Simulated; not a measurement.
Born–Oppenheimer molecular dynamics of C₂H₆AlFO (11 atoms, charge 0, multiplicity 1). It starts from a rough guess of a transition structure, not a stationary point.

Computed with an electronic-structure code, UKS B3LYP-D4/6-31G.

```json
{
  "ensemble": "NVE (velocity Verlet)",
  "time step": "0.5 fs",
  "steps asked": "150",
  "starting velocities drawn for": "100 K",
  "seed": "918376"
}
```

First frame:

```xyz
11
Properties=species:S:1:pos:R:3
Al -0.323 -0.092 -0.065
F 1.588 -0.615 0.659
O -0.211 1.135 -1.171
C 1.244 1.339 -0.944
H 1.696 0.348 -0.083
C -1.592 -1.268 0.876
H 1.363 2.348 -0.538
H 1.724 1.305 -1.925
H -2.520 -1.382 0.314
H -1.835 -0.871 1.862
H -1.135 -2.248 1.016
```

How far do the bonds stretch over the last three quarters of this one trajectory? (Pairs bonded in most of those frames.)


| bond | mean (Å) | spread (Å) | shortest | longest |
| --- | --- | --- | --- | --- |
| Al1–F2 | 1.744 | 0.162 | 1.52 | 1.99 |
| Al1–O3 | 1.770 | 0.054 | 1.70 | 1.86 |
| Al1–C6 | 2.011 | 0.052 | 1.90 | 2.10 |
| O3–C4 | 1.491 | 0.047 | 1.45 | 1.60 |
| C4–H5 | 1.136 | 0.109 | 0.94 | 1.31 |
| C4–H7 | 1.108 | 0.044 | 1.03 | 1.20 |
| C4–H8 | 1.107 | 0.042 | 1.04 | 1.18 |
| C6–H9 | 1.098 | 0.028 | 1.05 | 1.14 |
| C6–H10 | 1.098 | 0.019 | 1.07 | 1.13 |
| C6–H11 | 1.099 | 0.005 | 1.09 | 1.11 |

Mean temperature of the second half: 1878 K. The conserved energy stayed within 1.3 meV per atom of its start (net change -0.39 meV per atom), so the integration is sound. The system heated up, since it started high on the potential surface and ran downhill. A run of 0.075 ps of so small a system gives no equilibrium averages. The orbitals stay closed-shell, which can raise the energy where a bond breaks towards radicals; this wasn't checked here. Limits of this set-up: no polarisation functions.

Run time: 9.1 min on 1 CPU thread of a shared host.
